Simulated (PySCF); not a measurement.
Compound: C6H9N2O (charge +1).
SMILES with atom numbers: `[CH3:1][O:2][c:3]1[cH:4][n+:5]([CH3:6])[cH:7][cH:8][n:9]1` (hydrogens: H10, H11, H12 on C1; H13 on C4; H14, H15, H16 on C6; H17 on C7; H18 on C8)

Structure used (GFN2-xTB), in Å, numbered top down from 1:
```xyz
18
C6H9N2O angstrom
C      3.269    0.094   -0.245
O      2.088   -0.710   -0.264
C      0.942   -0.114   -0.104
C     -0.233   -0.909   -0.112
N     -1.412   -0.330    0.057
C     -2.618   -1.124    0.085
C     -1.493    0.999    0.230
C     -0.324    1.748    0.226
N      0.864    1.205    0.065
H      3.373    0.590    0.721
H      4.094   -0.593   -0.413
H      3.230    0.849   -1.031
H     -0.170   -1.977   -0.252
H     -2.450   -2.095   -0.375
H     -2.934   -1.278    1.119
H     -3.421   -0.609   -0.443
H     -2.466    1.441    0.368
H     -0.347    2.820    0.357
```

The closed-shell SCF was solved with PySCF and density fitting under several settings on one GFN2-xTB geometry (grid level 2 and gas phase unless stated).

```csv
settings,basis functions,SCF cycles,E (Eh),HOMO (eV),LUMO (eV)
PBE0/pcSseg-1,198,15,-417.9924,-12.04,-7.08
PBE0/def2-SVPD,255,15,-417.7642,-12.04,-7.08
HSE06/6-31++G**,216,15,-418.0976,-11.58,-7.39
"BP86/def2-SVPD, grid level 3",255,17,-418.2445,-11.05,-7.99
OLYP/def2-SVPD,255,18,-418.1095,-10.83,-7.74
"PBE0/pcSseg-1, IEF-PCM chloroform, grid level 3",198,14,-418.0601,-8.80,-3.72
CAM-B3LYP/3-21G,99,13,-416.0044,-13.00,-5.71
```

Estimate the row for these settings: KT3/def2-SVPD, fitting basis def2-qzvpp-jkfit, damping 0.1 at the start, DIIS from the seventh cycle.

```tsv
settings	basis functions	SCF cycles	E (Eh)	HOMO (eV)	LUMO (eV)
KT3/def2-SVPD, fitting basis def2-qzvpp-jkfit, damping 0.1 at the start, DIIS from the seventh cycle	255	27	-424.6592	-11.03	-7.89
```

Over all rows, what range does the HOMO–LUMO gap span?

From 3.06 eV (BP86/def2-SVPD, grid level 3) to 7.29 eV (CAM-B3LYP/3-21G). The functional of the narrowest has no exact exchange, that of the widest range-separated exact exchange.

Compare two rows with the functional PBE0: PBE0/pcSseg-1 and PBE0/def2-SVPD. Which energy is lower, and by how much?

PBE0/pcSseg-1 (198 functions) lies 0.2282 Eh or 143 kcal/mol below PBE0/def2-SVPD (255 functions). The smaller set gives the lower energy; the two sets aren't nested, so the variational bound doesn't order them by size.

Cycle counts include a coarse-grid stage where the run had one. All basis functions are spherical, in the Pople sets too. KT3 was designed for NMR shieldings or shifts; total energies of different functionals aren't comparable. One conformer (not necessarily the lowest) at the GFN2-xTB geometry, without vibrations or thermal averaging.

Wall time of the runs with 18 atoms in the input: CAM-B3LYP/3-21G NMR shielding, 38 s; PBE0/pcSseg-1 NMR shielding (2 runs), 1.7 min each; TDDFT PBE0/def2-SVPD, 2.2 min; TDDFT OLYP/def2-SVPD, 2.8 min; HSE06/6-31++G** NMR shielding, 2.9 min; BP86/def2-SVPD NMR shielding, 3.5 min; TDDFT KT3/def2-SVPD, 4.3 min. They ran on one thread of Intel Xeon at 2.5 GHz (where recorded). The times give a sense of scale, and aren't a controlled comparison. Some hosts were shared with other jobs, which can slow a run.
